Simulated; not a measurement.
Question: These are the eigenvalues of the occupied orbitals of an atom or ion with whole-number occupations (eV). Method: Dirac Kohn-Sham, PBE, spin-unpolarised, spherical densities, finite nucleus; Fermi nuclear charge, rms radius of each element as measured or else 0.836 A^(1/3) + 0.57 fm; computed with a radial shooting solver on a logarithmic mesh with Libxc functionals.

1s1/2: -200917.2
2s1/2: -41181.59
2p1/2: -40230.38
2p3/2: -28217.14
3s1/2: -11077.88
3p1/2: -10589.71
3p3/2: -7676.596
3d3/2: -6890.052
3d5/2: -6404.213
4s1/2: -3190.561
4p1/2: -2946.373
4p3/2: -2111.700
4d3/2: -1727.626
4d5/2: -1595.580
4f5/2: -1092.261
4f7/2: -1053.188
5s1/2: -840.6288
5p1/2: -729.6770
5p3/2: -487.8353
5d3/2: -325.1310
5d5/2: -291.3296
6s1/2: -157.9405
6p1/2: -116.8088
5f5/2: -98.3777
5f7/2: -91.0080
6p3/2: -64.2848
6d3/2: -17.0456
7s1/2: -13.1880
6d5/2: -12.7866
7p1/2: -4.9199

Which element is it, and in what charge state? The configuration may be excited. Open shells, if any, fill j = l - 1/2 first.

Answer: Z = 114, flerovium, charge 0: Fl in [Rn] 5f14 6d10 7s2 7p2. The list shows which subshells hold electrons but not how many an open one holds; the 1s level, -7383.6 hartree, gives Z - s = 121.5 by -(Z - s)^2/2, which with screening and relativity narrows Z to a few neighbours, and the depths of the outer levels then fix element, charge and occupations together.

Timing: the run behind this took 0.32 s (wall time) on one thread (processor not recorded).
